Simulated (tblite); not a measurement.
C6H8NO (doublet state).
Atom-mapped SMILES: `[CH:1]#[C:2][CH:3][C:4](=[O:5])[N:6]([CH3:7])[CH3:8]` (hydrogens: H9 on C1; H10 on C3; H11, H12, H13 on C7; H14, H15, H16 on C8)

Computed geometry: GFN2-xTB, gas phase. This method treats the open shell by occupation alone, without spin polarisation.

Q: Give the optimised bond lengths and angles.

A: 
```json
{"bond": "C1≡C2", "length (bohr)": "2.298", "order": "triple"}
{"bond": "C2–C3", "length (bohr)": "2.581", "order": "single"}
{"bond": "C3–C4", "length (bohr)": "2.747", "order": "single"}
{"bond": "C4=O5", "length (bohr)": "2.321", "order": "double"}
{"bond": "C4–N6", "length (bohr)": "2.580", "order": "single"}
{"bond": "N6–C7", "length (bohr)": "2.718", "order": "single"}
{"bond": "N6–C8", "length (bohr)": "2.726", "order": "single"}
{"bond": "C1–H9", "length (bohr)": "1.982", "order": "single"}
{"bond": "C3–H10", "length (bohr)": "2.044", "order": "single"}
{"bond": "C7–H11, C7–H12, C7–H13", "length (bohr)": "2.063", "order": "single"}
{"bond": "C8–H14, C8–H15, C8–H16", "length (bohr)": "2.062", "order": "single"}
```

Bonds in one row agree within 0.02 bohr and their mean is given. Orders are formal, as drawn. A selection of angles:
```json
{"angle": "C2–C1–H9", "degrees": "178.9"}
{"angle": "C1–C2–C3", "degrees": "177.0"}
{"angle": "C2–C3–C4", "degrees": "128.1"}
{"angle": "C2–C3–H10", "degrees": "117.1"}
{"angle": "C4–C3–H10", "degrees": "113.7"}
{"angle": "C3–C4–O5", "degrees": "119.1"}
{"angle": "C3–C4–N6", "degrees": "119.7"}
{"angle": "O5–C4–N6", "degrees": "121.2"}
{"angle": "C4–N6–C7", "degrees": "125.5"}
{"angle": "C4–N6–C8", "degrees": "118.5"}
{"angle": "C7–N6–C8", "degrees": "116.0"}
{"angle": "N6–C7–H11", "degrees": "111.6"}
{"angle": "N6–C7–H12", "degrees": "108.6"}
{"angle": "H11–C7–H12", "degrees": "108.5"}
{"angle": "H11–C7–H13", "degrees": "108.7"}
{"angle": "N6–C8–H14", "degrees": "110.6"}
{"angle": "N6–C8–H15", "degrees": "110.3"}
{"angle": "N6–C8–H16", "degrees": "108.1"}
{"angle": "H14–C8–H15", "degrees": "109.0"}
```

Dihedral angles: C2–C3–C4–O5 -153° (antiperiplanar); C3–C4–N6–C7 7° (synperiplanar). The mirror-image conformer, all signs reversed, is as good.

C3 (carbon bonded to 2 C and H) is almost planar (angles 128.1°, 117.1° and 113.7°, sum 358.9°, 0.08 Å off the plane of its three neighbours). N6 (nitrogen bonded to 3 C) is planar (angles 125.5°, 118.5° and 116.0°, sum 360.0°, 0.01 Å off the plane of its three neighbours). C4 (carbon bonded to C, N and O) is planar (angles 121.2°, 119.7° and 119.1°, sum 360.0°, 0.01 Å off the plane of its three neighbours). Of the pairs four or more bonds apart, O5···H16 is among the closest relative to their van der Waals radii: 2.20 Å, 81 % of the sum of Bondi's values. The C–C distances run from 1.216 Å (C1≡C2, drawn triple) to 1.454 Å (C3–C4, drawn single in one of several resonance forms), a spread of 0.238 Å. The 3 C–N bonds span 1.365 Å (C4–N6, drawn single) to 1.442 Å (N6–C8, drawn single), a spread of 0.077 Å.

Point group: C1 (no symmetry element, even within 0.4 Å). Its GFN2-xTB frequencies are all real (lowest 44 cm⁻¹). 3 starts were optimised and ended at 0.00, 0.59 and 0.65 kcal/mol (GFN2-xTB); the lowest of these is shown.

The run took 2.8 s of wall time on Intel Xeon at 2.50 GHz, one thread, on a shared host. This is the geometry optimisation.
